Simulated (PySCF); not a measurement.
Caution: the highest occupied level lies above zero, so its value depends on the diffuse functions in the basis. Self-interaction error raises such levels in anions, but this state may also be truly unbound to electron loss.

# H$_{2}$AlO, SMILES `[OH][AlH-]` (charge -1, multiplicity 3)

Method: B3LYP-D3(BJ)/def2-TZVPD (PySCF).

```yaml
highest_occupied_spin_orbital: 1.85 eV
total_energy: -318.9210 Ha
cost: around 19 core-seconds (rough)
```

Bonds (Å): O1–Al2 1.786, O1–H3 0.959, Al2–H4 1.627. Bond angles (°): Al2–O1–H3 111.9, O1–Al2–H4 117.5.
Charge -1, spin multiplicity 3: an excited spin state, as the ground state of this silylene-like anion is a singlet.
